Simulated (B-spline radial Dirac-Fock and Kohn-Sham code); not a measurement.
X-ray emission lines of Bk⁵⁵⁺

System: berkelium as Bk⁵⁵⁺, [Kr] 4d6.

Input of the calculation (task.json; shells as n, l, electrons):

```json
{"items": [{
  "Z": 97,
  "q": 55,
  "cfg": [[1, 0, 2], [2, 0, 2], [2, 1, 6], [3, 0, 2], [3, 1, 6], [3, 2, 10], [4, 0, 2], [4, 1, 6], [4, 2, 6]],
  "A": 247,
  "rrms": 5.8153,
  "do": ["binding"]
}]}
```

Run with: `python xray_run.py task.json out`

Level of theory: multi-electron Dirac-Fock with separately optimised hole states, Breit and Lamb-shift corrections added in first order; a radial finite-basis atomic code. A line energy is the difference of two single-hole energies; the list is a selection of electric-dipole transitions between resolved j subshells. No correlation.

```
        line  energy (keV)  wavelength (Å)
 Kβ2' (K-N3)       130.803        0.094787
Kβ2'' (K-N2)       130.415        0.095069
  Kβ1 (K-M3)       126.683        0.097870
  Kβ3 (K-M2)       125.489        0.098801
  Kα1 (K-L3)       112.123         0.11058
  Kα2 (K-L2)       107.184         0.11567
 Lγ3 (L1-N3)        24.512         0.50581
 Lγ2 (L1-N2)        24.125         0.51393
 Lγ5 (L2-N1)        23.046         0.53799
 Lβ3 (L1-M3)        20.392         0.60800
 Lβ1 (L2-M4)        20.102         0.61677
 Lβ4 (L1-M2)        19.198         0.64581
 Lβ6 (L3-N1)        18.106         0.68476
  Lη (L2-M1)        17.908         0.69233
 Lα1 (L3-M5)        15.396         0.80533
 Lα2 (L3-M4)        15.163         0.81769
  Lℓ (L3-M1)        12.969         0.95603
 Mζ1 (M5-N3)        3.2840          3.7754
 Mζ2 (M4-N2)        3.1294          3.9619
```
